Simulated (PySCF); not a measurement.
## Rn (radon, neutral): UHF calculation

Configuration: [Xe] 4f14 5d10 6s1 6p6 7s1, high-spin 3S determinant (an excited configuration). Calculation: PySCF 2.14, in aug-cc-pVTZ-DK3 (9s8p6d3f, 84 functions); scalar relativity by spin-free X2C-1e.

| Property | Result |
| --- | --- |
| Total energy | -23552.244895 hartree |
| One-electron energy | -32114.3780 hartree |
| Hartree (Coulomb) energy | 8986.0550 hartree |
| Exchange energy | -423.9219 hartree |
| ⟨S²⟩ | 2.0080 |
| ⟨L²⟩ | 0.000 |
| Sum of ⟨r⟩ | 54.49 bohr |
| Sum of ⟨r²⟩ | 94.84 bohr² |
| Langevin diamagnetic susceptibility | -75.1 ×10⁻⁶ cm³/mol |

| shell | electrons | mean orbital energy (hartree) | rms radius, mean of both spins (bohr) |
| --- | --- | --- | --- |
| 1s α | 1 | -3635.35624 | 0.0169 |
| 1s β | 1 | -3635.34879 | 0.0169 |
| 2s α | 1 | -668.28135 | 0.0683 |
| 2s β | 1 | -668.27600 | 0.0683 |
| 2p α | 3 | -570.32427 | 0.0635 |
| 2p β | 3 | -570.32242 | 0.0635 |
| 3s α | 1 | -166.93260 | 0.174 |
| 3s β | 1 | -166.92504 | 0.174 |
| 3p α | 3 | -138.69428 | 0.178 |
| 3p β | 3 | -138.69091 | 0.178 |
| 3d α | 5 | -109.90367 | 0.163 |
| 3d β | 5 | -109.90225 | 0.163 |
| 4s α | 1 | -41.51859 | 0.379 |
| 4s β | 1 | -41.50576 | 0.379 |
| 4p α | 3 | -32.07275 | 0.404 |
| 4p β | 3 | -32.06674 | 0.404 |
| 4d α | 5 | -21.11224 | 0.427 |
| 4d β | 5 | -21.10872 | 0.427 |
| 4f α | 7 | -9.28168 | 0.442 |
| 4f β | 7 | -9.27894 | 0.442 |
| 5s α | 1 | -8.63376 | 0.821 |
| 5s β | 1 | -8.60393 | 0.821 |
| 5p α | 3 | -5.76184 | 0.922 |
| 5p β | 3 | -5.74703 | 0.922 |
| 5d α | 5 | -2.30939 | 1.14 |
| 5d β | 5 | -2.28843 | 1.14 |
| 6s α | 1 | -1.28128 | 1.97 |
| 6p α | 3 | -0.59245 | 2.53 |
| 6p β | 3 | -0.48807 | 2.53 |
| 7s α | 1 | -0.11825 | 5.17 |

Spin-orbit coupling, which splits the p, d and f shells strongly at this Z, is absent. The outer electron is Rydberg-like, and this basis confines it to a smaller radius and binds it less than a complete one would.

Densities and radii are taken from the X2C orbitals without a picture-change correction, which distorts them close to the nucleus.
